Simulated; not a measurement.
The curium ion Cm2+, configuration [Rn] 5f8.

Calculated with a radial shooting solver on a logarithmic mesh with Libxc functionals: scalar-relativistic Kohn-Sham, PBE, spin-unpolarised, spherical densities, point nucleus.

Energy parts (Ry):
part                        energy
total                  -62450.2104
kinetic                 75029.9041
electron-nucleus      -159461.0627
Hartree                 23000.8910
exchange-correlation    -1019.9428

Orbitals (lengths in bohr, moments of r in powers of bohr):
orbital  occ.  eigenvalue (Ry)      <r^2>
1s          2        -9480.966  0.0002308
2s          2        -1802.848   0.003430
2p          6        -1472.429   0.003149
3s          2        -462.0684    0.02199
3p          6        -371.3648    0.02404
3d         10        -298.2964    0.02010
4s          2        -121.3435     0.1006
4p          6        -91.79759     0.1189
4d         10        -64.00683     0.1291
4f         14        -35.19868     0.1250
5s          2        -28.15039     0.4199
5p          6        -18.83630     0.5387
5d         10         -9.55929     0.7387
5f          8         -1.23852      2.007
6s          2         -4.89166      2.054
6p          6         -2.73178      3.255

The highest occupied level is 5f at -16.851 eV. Summed over all electrons, <r^2> = 55.52 bohr^2, which gives a Langevin (diamagnetic) susceptibility term of -44 x 10^-6 cm^3/mol.

Run time: the calculation behind this took 0.23 s (wall time) on one thread (processor not recorded).
